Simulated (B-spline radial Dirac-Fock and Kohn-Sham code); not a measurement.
# At⁷⁺: photoemission with Ag Lα (2984.4 eV) photons

System: the At⁷⁺ ion in the configuration [Xe] 4f14 5d10.

Calculated with a B-spline atomic structure program, using Dirac-Hartree-Slater photoionisation with all multipoles and Dirac-Fock thresholds. The asymmetry parameter β is from the dipole term alone. Kinetic energies are from the vacuum level.

The last column is dσ/dΩ = σ/(4π) · [1 + β P₂(cos θ)] at θ = 0° from the polarisation vector of linearly polarised light.

```
subshell  electrons  binding (eV)  kinetic (eV)  σ (kb)     β  dσ/dΩ (kb/sr)
   3d5/2          6        2880.0         104.4       ?     ?              ?
      4s          2        1142.7        1841.7    10.9  1.84           2.46
   4p1/2          2        1002.7        1981.7    13.4  1.62           2.80
   4p3/2          4         855.4        2129.0    32.3  1.60           6.68
   4d3/2          4         628.5        2355.9    36.8  1.33           6.83
   4d5/2          6         601.1        2383.3    51.4  1.35           9.61
   4f5/2          6         302.9        2681.5    19.2  1.06           3.14
   4f7/2          8         296.6        2687.8    24.0  1.04           3.90
      5s          2         294.0        2690.4    2.77  1.85          0.629
   5p1/2          2         242.2        2742.2    3.08  1.71          0.664
   5p3/2          4         212.2        2772.2    6.86  1.68           1.46
   5d3/2          4         134.3        2850.1    5.66  1.41           1.09
   5d5/2          6         130.2        2854.2    7.83  1.40           1.50
```

**Question.** What are σ and β for 3d5/2?

**Answer.** σ = 339 kb, the largest of all subshells and 61 % of the total, and β = 0.45, which gives dσ/dΩ = 39.2 kb/sr.
